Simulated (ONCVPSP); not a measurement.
## Transferability test, ONCV potential for Ra

| Property | Result |
| --- | --- |
| Element | Ra (Z = 88) |
| Generator | ONCVPSP 4.0.1 |
| Type | optimised norm-conserving Vanderbilt (ONCV) |
| Functional | revPBE |
| Relativity | scalar-relativistic |
| Frozen core | [Xe] 4f14 5d10 |
| Valence charge | 10 |
| Reference configuration | 6s2 6p6 7s2 |
| Partial waves | 6s+7s: rc 2.95 bohr, ncon 3, nbas 7, qcut 5.1 1/bohr, 2 projectors; 6p: rc 2.40 bohr, ncon 4, nbas 8, qcut 3 1/bohr, 3 projectors, debl 3.1 Ha; d scattering state at 0.41 Ha: rc 2.80 bohr, ncon 3, nbas 7, qcut 3.6 1/bohr, 2 projectors, debl 3.9 Ha; f scattering state at 0.08 Ha: rc 2.95 bohr, ncon 4, nbas 9, qcut 3.5 1/bohr, 2 projectors, debl 1.6 Ha |
| Local potential | polynomial inside 1.70 bohr (lpopt 2, dvloc0 6 Ha) |
| Core correction | polynomial model core, fcfact 0.4 |

In the d channel the program set the typed energies aside and used 0.050, 3.950 Ha.

Energies are relative to the spin-unpolarised reference configuration 6s2 6p6 7s2; without spin polarisation the order of configurations can differ from experiment.

Problem. Give the all-electron excitation energy and the error of the potential for: 6s2 6p6 7s1; 6s2 6p6 7s0; 6s2 6p6 7s1.5; 6s2 6p6 7s1 7p1.

Solution.

```
valence configuration  charge  ΔE all-electron (eV)  error AE − PS (meV)
          6s2 6p6 7s1      +1                 5.368                 -1.2
          6s2 6p6 7s0      +2                15.410                 -5.5
        6s2 6p6 7s1.5    +0.5                 2.139                 -0.4
      6s2 6p6 7s1 7p1       0                 2.298                 -0.3
```

Timing: the ONCVPSP run behind this took 6.5 s of wall time on one thread (processor not recorded). Launch command: `oncvpsp.x < Ra.dat > Ra.out`.
